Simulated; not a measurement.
`C=NB[SiH3]` + `BO` → `BOB[SiH3]` + `C=N`  (ligand exchange at a B–N bond)

Isolated molecules relaxed with PBE0-D4/def2-TZVP; ΔE leaves out vibrations. CBS: MP2 limit from def2 TZ/QZ plus the TZ coupled-cluster correction, frozen cores. This one scheme is used for every species. DFT in def2-TZVPP. HSE06 is defined as in plane-wave codes. Each species was taken in one conformer, which may not be the lowest.

(1) Is it downhill or uphill in electronic energy at CCSD(T)/CBS, and by how much? (An estimate is asked.)

(2) What do these levels give: LDA (SPW92), PBE-D4, r2SCAN0-D4, r2SCANh, r2SCAN0, HSE06, HF/def2-TZVPP, MP2/def2-TZVPP, SCS-MP2/def2-TZVPP, CCSD(T)/def2-TZVPP, MP2/def2-QZVPP, MP2/CBS(def2)? (Estimate.)

Largest T1 diagnostic among the species: 0.017.

Answers

(1) The program gave: Uphill: ΔE = +27.3 kJ/mol.

(2) The program gave: LDA (SPW92) 74.6, PBE-D4 60.0, r2SCAN0-D4 40.1, r2SCANh 45.7, r2SCAN0 39.8, HSE06 45.7, HF/def2-TZVPP -5.1, MP2/def2-TZVPP 30.0, SCS-MP2/def2-TZVPP 21.9, CCSD(T)/def2-TZVPP 26.5, MP2/def2-QZVPP 30.2, MP2/CBS(def2) 30.8 kJ/mol.

In def2-TZVPP, CCSD(T) changes the Hartree–Fock value by +31.6 kJ/mol (the triples alone add +5.6 kJ/mol) and MP2 changes it by +35.1 kJ/mol. Leaving LDA and LC-ωPBE aside and taking each functional with its dispersion term where it has one, the values, not all of them listed here, spread over 35.0 kJ/mol, from BHLYP-D4 to PBE-D4. LDA lies +15.4 kJ/mol from PBE without D4. From BLYP to BHLYP (50 % exact exchange), in def2-TZVPP and without D4, ΔE moves by −25.7 kJ/mol.

Wall times of runs on species here (5 to 10 atoms): PBE0-D4/def2-TZVPP single point (4 runs), 0.65 to 4.7 s each; r2SCAN0-D4/def2-TZVPP single point (4 runs), 1.3 to 8.5 s each; CCSD(T)/def2-QZVPP single point (2 runs), 21 to 37 s each; PBE0-D4/def2-TZVP vibrational analysis (4 runs), 11 s to 3.7 min each. They ran on 2 threads of Arm Neoverse V1 or Intel Xeon Platinum 8259CL (where recorded). Some hosts were shared with other jobs. The program was a development build.
